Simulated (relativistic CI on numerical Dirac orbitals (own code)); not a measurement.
**Inner-shell lines of Ds⁷⁴⁺**

These numbers are calculated, not measured: Dirac-Coulomb-Breit CI, KLI orbitals optimised for each configuration, QED by a radiative potential, valence Slater integrals scaled by 0.85 (own radial code, finite nucleus).

CI space (outside the closed core 1s2 2s2 3s2 3p6 3d10 4s2 4p6): 2p⁶, 2p⁵4d, 2p⁵5s, 2p⁵5d. Levels of other configurations are missing.

The table holds the strongest lines. The upper levels have an inner-shell vacancy. Auger decay, open to those above the ionisation limit, is not computed, and radiative decays to configurations outside the model are missing too. Absolute energies can be off by a few tenths of a per cent, and at this charge the scaling can make term splittings too narrow, so close lines can change order. LS names give the leading component, which can be well under half, for lower levels too. Brackets number the levels in order of energy.

```json
{"E (eV)": "25377.9", "Upper": "2p⁵4d ³P°1 [4]", "Lower": "2p⁶ ¹S0 [1]", "A (s⁻¹)": "2.69e+14", "gA (s⁻¹)": "8.07e+14"}
{"E (eV)": "25545.9", "Upper": "2p⁵4d ¹P°1 [9]", "Lower": "2p⁶ ¹S0 [1]", "A (s⁻¹)": "3.44e+15", "gA (s⁻¹)": "1.03e+16"}
{"E (eV)": "26977.7", "Upper": "2p⁵5s ¹P°1 [11]", "Lower": "2p⁶ ¹S0 [1]", "A (s⁻¹)": "1.31e+14", "gA (s⁻¹)": "3.92e+14"}
{"E (eV)": "27615.3", "Upper": "2p⁵5d ³P°1 [14]", "Lower": "2p⁶ ¹S0 [1]", "A (s⁻¹)": "1.19e+14", "gA (s⁻¹)": "3.58e+14"}
{"E (eV)": "27694.1", "Upper": "2p⁵5d ¹P°1 [19]", "Lower": "2p⁶ ¹S0 [1]", "A (s⁻¹)": "1.57e+15", "gA (s⁻¹)": "4.70e+15"}
{"E (eV)": "35065.4", "Upper": "2p⁵4d ³D°1 [21]", "Lower": "2p⁶ ¹S0 [1]", "A (s⁻¹)": "2.76e+15", "gA (s⁻¹)": "8.28e+15"}
{"E (eV)": "36659.4", "Upper": "2p⁵5s ³P°1 [24]", "Lower": "2p⁶ ¹S0 [1]", "A (s⁻¹)": "3.79e+13", "gA (s⁻¹)": "1.14e+14"}
{"E (eV)": "37301.6", "Upper": "2p⁵5d ³D°1 [27]", "Lower": "2p⁶ ¹S0 [1]", "A (s⁻¹)": "1.29e+15", "gA (s⁻¹)": "3.87e+15"}
```

The calculation behind this needed 0.4 s of wall time on one thread (processor not recorded).
